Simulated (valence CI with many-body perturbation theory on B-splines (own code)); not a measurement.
The numbers below are computed, except where a source is named.
Ladder of approximations for Rf+

Method: configuration interaction combined with many-body perturbation theory (CI+MBPT): three valence electrons over a frozen Dirac-Fock core [Rn] 5f14, radial functions for each j: 9 s, 9 p, 10 d, 8 f, 5 g, 3 h, 1 i, with the one-electron correlation potential Σ1, the two-electron term Σ2, the three-electron term Σ3, Breit, model QED; selected CI, second order for the rest, scaled by the run's own slope (own B-spline code, finite nucleus).

For open d shells near neutrality this method errs by about 400 cm⁻¹ on average, and by 1,000 to 3,000 in the worst levels.

Each rung adds one term. CI alone is the Dirac-Coulomb CI over the frozen core; QED comes last and gives the full result, which names the levels. Energies are above 6d 7s2 2D_3/2 on the same rung, in cm⁻¹.

Names give the largest LS component (configuration and term), which can be under half, so a name can repeat, a term be missing and a line seem to break the LS rules; names also repeat where a configuration has a term twice. Letters in brackets count levels of one name in rising energy.

| Level | CI alone | Σ1 | Σ2 | Σ3 | Breit | QED | Full |
| --- | --- | --- | --- | --- | --- | --- | --- |
| 6d 7s2 2D_5/2 | 5017 | +1706 | -44 | +2.2 | -81 | +19 | 6619 |
| 6d2 7s 4F_3/2 | 18356 | -1736 | -2478 | +30 | -149 | -276 | 13747 |
| 6d2 7s 4F_5/2 | 19672 | -1265 | -2248 | +21 | -168 | -265 | 15748 |
| 7s2 7p 2P°_1/2 | 10966 | +3538 | +4376 | +63 | +222 | +118 | 19284 |
| 6d2 7s 4F_7/2 | 22074 | -90 | -2229 | +23 | -220 | -252 | 19307 |
| 6d2 7s 4P_1/2 | 24295 | -383 | -1177 | +64 | -152 | -261 | 22386 |
| 6d2 7s 4F_9/2 | 24556 | +793 | -1970 | +17 | -255 | -238 | 22903 |
| 6d2 7s 4P_5/2 | 26426 | -96 | -1271 | +28 | -190 | -258 | 24639 |
| 6d2 7s 4P_3/2 | 26979 | +305 | -1660 | +57 | -203 | -249 | 25230 |
| 6d2 7s 2F_5/2 | 28959 | +248 | -1235 | +25 | -220 | -281 | 27496 |
| 6d2 7s 2D_3/2 | 29521 | +355 | -1546 | +30 | -219 | -288 | 27854 |
| 6d 7s 7p 4F°_3/2 | 23470 | +1955 | +3499 | -21 | +72 | -179 | 28797 |
| 6d2 7s 2G_7/2 | 31231 | +425 | -1214 | +9.1 | -226 | -274 | 29952 |
| 6d2 7s 2P_1/2 | 32912 | -68 | -2090 | -7.2 | -239 | -318 | 30188 |
| 6d 7s 7p 4F°_5/2 | 26675 | +2272 | +3089 | +31 | +48 | -189 | 31926 |
| 6d2 7s 2G_9/2 | 32802 | +1122 | -1401 | -3.0 | -258 | -254 | 32008 |
| 6d2 7s 2D_5/2 | 32918 | +1995 | -1108 | +23 | -281 | -233 | 33314 |
| 7s2 7p 2P°_3/2 [a] | 25358 | +4823 | +3211 | +54 | +61 | -25 | 33482 |
| 6d2 7s 2F_7/2 | 34776 | +1829 | -1197 | +10 | -298 | -272 | 34849 |

The middle columns are the shifts that each term adds.

Question: How does the ionisation energy move along the ladder, and which term matters most?

Answer: CI alone 13.364, + Σ1 14.443, + Σ2 14.502, + Σ3 14.496, + Breit 14.502, + QED 14.527 eV. The largest step is Σ1, 1.078 eV. NIST lists 14.35 ± 0.04 eV (theoretical), further off than its uncertainty and the later steps.

The run behind this needed 3.7 min on one thread of Intel Xeon at 2.3 GHz. The host was shared with other jobs, which can slow a run.
